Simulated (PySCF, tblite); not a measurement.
Compound: C8H14Ge.
Atom-mapped SMILES: `[CH:1]#[C:2][Ge@@H:3]1[CH2:4][CH2:5][CH2:6][C@@H:7]([CH3:8])[CH2:9]1` (hydrogens: H10 on C1; H11 on Ge3; H12, H13 on C4; H14, H15 on C5; H16, H17 on C6; H18 on C7; H19, H20, H21 on C8; H22, H23 on C9)

Geometry (PBE0-D3(BJ)/def2-SVP, Å), atoms numbered from 1 in this order:
```
atom  x, y, z in Å
C1     4.195   -1.254    0.223
C2     3.063   -0.928   -0.083
Ge3    1.278   -0.410   -0.516
C4     1.002    1.493   -0.157
C5    -0.490    1.796    0.007
C6    -1.202    0.932    1.051
C7    -1.336   -0.567    0.732
C8    -2.138   -0.817   -0.541
C9     0.019   -1.289    0.702
H10    5.196   -1.544    0.486
H11    1.040   -0.761   -1.999
H12    1.454    2.110   -0.948
H13    1.544    1.721    0.776
H14   -1.001    1.695   -0.966
H15   -0.616    2.855    0.290
H16   -2.216    1.339    1.206
H17   -0.681    1.042    2.019
H18   -1.917   -1.003    1.566
H19   -2.322   -1.893   -0.684
H20   -3.116   -0.311   -0.503
H21   -1.616   -0.458   -1.442
H22   -0.102   -2.352    0.440
H23    0.493   -1.258    1.697
```

Jobs on this species (23 atoms, 94 electrons) with PySCF (density fitting) and tblite. Hardware of each: one thread of an Intel Xeon Platinum 8375C at 2.90 GHz (shared host). Other jobs ran on the host; a repeat could differ by tens of per cent or more.

Problem. Rank these jobs by wall time, shortest first.
A. CAM-B3LYP/def2-SVPD; 10 singlets by full TDDFT, 4 Tamm–Dancoff triplets, polarisability, ΔSCF ions, density and orbital grids written; 310 basis functions
D. PBE0/pcSseg-1; shieldings, ring-centre shieldings, charges and field gradients, density and orbital grids written; 247 basis functions
E. delta-SCF UKS SCAN, pcX-2 on the ionised atom, pcseg-1 elsewhere, spin-free X2C; ΔSCF core ionisation, 8 holes; 240 basis functions

Solution. D (1.7 min), E (3.9 min), A (12 min).

All jobs:

| level and settings | work | basis functions | SCF cycles | wall time |
| --- | --- | --- | --- | --- |
| PBE0/pcSseg-1 | shieldings, ring-centre shieldings, charges and field gradients, density and orbital grids written | 247 | 12 | 1.7 min |
| PBE/pcSseg-1 | shieldings, ring-centre shieldings | 247 | 14 | 2.0 min |
| delta-SCF UKS SCAN, pcX-2 on the ionised atom, pcseg-1 elsewhere, spin-free X2C | ΔSCF core ionisation, 8 holes | 240 | 149 | 3.9 min |
| PBE0-D3(BJ)/def2-SVP, grid level 1 | geometry optimisation from a GFN2-xTB start | 214 | 47 | 4.8 min |
| CAM-B3LYP/def2-SVPD | 10 singlets by full TDDFT, 4 Tamm–Dancoff triplets, polarisability, ΔSCF ions, density and orbital grids written | 310 | 11 | 12 min |

Problem. What do all jobs in the table cost together?

Solution. About 24 min; the longest takes about 49 % of that.
